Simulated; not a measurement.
`[NH2][GeH2][CH2]Cl` + H₂Te → `ClC[TeH]` + `[NH2][GeH3]`  (substitution at a C–Ge bond)

Calculated with an electronic-structure code (gas phase, PBE0-D4/def2-TZVP geometries, no zero-point term in ΔE). CBS: MP2 limit from def2 TZ/QZ plus the TZ coupled-cluster correction, frozen cores. DFT in def2-TZVPP. B3LYP here is the variant with VWN-RPA as its local correlation; programs differ in this. Elements past krypton have def2 core potentials. For Ge, Te outer-core shells are correlated without core-valence functions, which leaves a few kJ/mol of doubt a bond. Scalar relativity is left out up to krypton. Each species was taken in one conformer, which may not be the lowest.

`[NH2][GeH2][CH2]Cl`:

```xyz
10

N    -0.156    0.873   -1.582
Ge   -0.496   -0.521   -0.440
C     0.291   -0.256    1.353
Cl    2.040    0.061    1.193
H     0.830    1.074   -1.687
H    -0.633    1.731   -1.342
H     0.127   -1.787   -1.043
H    -2.025   -0.637   -0.295
H    -0.150    0.601    1.861
H     0.173   -1.138    1.982
```

H₂Te:

Cartesian coordinates in Å:
```
Te -0.276 -0.727 -0.004
H -0.385 0.568 -1.031
H 0.662 0.159 1.034
```

`ClC[TeH]`:

```xyz
6

Cl    0.687   -1.620    1.199
C    -0.210   -0.394    0.299
Te    1.190    0.909   -0.694
H    -0.832   -0.894   -0.437
H    -0.810    0.176    1.001
H    -0.024    1.822   -1.367
```

`[NH2][GeH3]`:

Cartesian coordinates in Å:
```
N 0.421 -1.063 0.205
Ge -0.151 0.623 -0.270
H 0.940 -1.086 1.073
H -0.327 -1.741 0.270
H -0.870 0.484 -1.621
H -1.117 1.283 0.743
H 1.104 1.500 -0.400
```

```tsv
level	ΔE (kJ/mol)	difference from CCSD(T)/CBS
r2SCAN-D4	37.3	3.4
ωB97M-V	38.3	4.4
B2PLYP	34.4	0.5
PBE	32.0	-1.9
r2SCAN	36.6	2.7
B3LYP	32.9	-1.0
CCSD/def2-TZVPP	40.4	6.5
MP2/def2-QZVPP	32.3	-1.6
SCS-MP2/def2-QZVPP	31.1	-2.8
MP2/CBS(def2)	30.5	-3.4
CCSD(T)/CBS	33.9	0
```

Largest T1 diagnostic among the species: 0.011.

From PBE to PBE0 (25 % exact exchange), in def2-TZVPP and without D4, ΔE moves by +3.4 kJ/mol.

CCSD(T)/CBS has its own doubt, a few kJ/mol and more with outer-core shells, so smaller differences from it don't rank the levels.

Wall times of runs on species here (3 to 10 atoms): PBE0-D4/def2-TZVPP single point (4 runs), 0.25 to 3.2 s each on 2 to 4 threads; r2SCAN-D4/def2-TZVPP single point (4 runs), 0.6 to 5.5 s each on 2 to 4 threads; B97M-V/def2-TZVPP single point (3 runs), 0.9 to 9 s each on 2 threads; MP2/def2-QZVPP single point (3 runs), 9 to 22 s each on 2 to 4 threads; PBE0-D4/def2-TZVP relaxation (4 runs), 1.4 to 25 s each on 2 to 4 threads; PBE0-D4/def2-TZVP vibrational analysis (3 runs), 1.5 to 71 s each on 2 threads. The processor was Arm Neoverse V1 (where recorded). Some hosts were shared with other jobs. The program was a development build.
